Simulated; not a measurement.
Spin states of [SrCl]+ ([Cl][Sr+]). Each multiplicity (1, 3) was relaxed separately, from its own PBE0/def2-TZVP with def2 ECPs geometry; that of the singlet:

```xyz
2

Sr    -0.7172    -0.7089    -0.7056
Cl     0.7172     0.7089     0.7056
```

Charge 1. Energies are electronic, without zero-point terms. Only these multiplicities were tried. The multiplicity alone is fixed; the spatial state is the one that the search reached.

Task: Which multiplicity is lowest with frozen-core CCSD(T)/def2-TZVP with def2 ECPs (unrestricted), and by how much?

Result: Singlet < triplet. The singlet lies lowest; the triplet follows 85.0 kcal/mol above it.

```tsv
state	ΔE (kcal/mol)	<S²> of the reference	point group	bonding	Hessian
singlet	0.0	0.00	C∞v	same bonds	minimum
triplet	85.0	2.01	C∞v	same bonds	minimum
```

- singlet: Distances (Å): Sr1–Cl2 2.504.
- triplet: Bond lengths (Å): Sr1–Cl2 3.427.

Frozen orbitals beyond the core potentials: 5. Spin–orbit coupling is left out, which matters for heavy atoms.
